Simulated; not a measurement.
Values are calculated unless marked as measured or tabulated.
Species: Cf2+. Configuration: [Rn] 5f10. Code: a radial shooting solver on a logarithmic mesh with Libxc functionals. Model: Dirac Kohn-Sham, PBE, spin-unpolarised, spherical densities, finite nucleus; open shells fill j = l - 1/2 first; Fermi nuclear charge, rms radius 5.84 fm (estimated from 0.836 A^(1/3) + 0.57 fm). Some entries of the table are withheld. Estimate them.

orbital  occ.  eigenvalue (eV)  r(max) (bohr)
1s1/2       2        -135120.6       0.007213
2s1/2       2        -25872.11        0.04398
2p1/2       2        -25038.95            (1)
2p3/2       4        -19773.12            (2)
3s1/2       2              (3)         0.1246
3p1/2       2        -6281.585            (4)
3p3/2       4        -5048.287            (5)
3d3/2       4        -4433.093         0.1025
3d5/2       6        -4192.467         0.1075
4s1/2       2              (6)         0.2764
4p1/2       2        -1589.379            (7)
4p3/2       4        -1257.718            (8)
4d3/2       4        -971.6746            (9)
4d5/2       6        -912.1393           (10)
4f5/2       6        -535.3049         0.2557
4f7/2       8        -518.9900         0.2600
5s1/2       2        -412.9781         0.5649
5p1/2       2        -339.3954         0.5772
5p3/2       4        -255.2081         0.6505
5d3/2       4        -147.2105         0.6916
5d5/2       6        -134.7073         0.7149
6s1/2       2         -69.9386          1.191
6p1/2       2         -48.3273          1.293
6p3/2       4         -35.3737          1.508
5f5/2       6         -18.8756         0.8645
5f7/2       4         -17.2567         0.8830

Answer. 
(1) 2p1/2 r(max) (bohr): 0.03075
(2) 2p3/2 r(max) (bohr): 0.04050
(3) 3s1/2 eigenvalue (eV): -6670.191
(4) 3p1/2 r(max) (bohr): 0.1148
(5) 3p3/2 r(max) (bohr): 0.1340
(6) 4s1/2 eigenvalue (eV): -1769.632
(7) 4p1/2 r(max) (bohr): 0.2716
(8) 4p3/2 r(max) (bohr): 0.3081
(9) 4d3/2 r(max) (bohr): 0.2949
(10) 4d5/2 r(max) (bohr): 0.3050

The calculation behind this needed 0.18 s of wall time on one thread (processor not recorded).
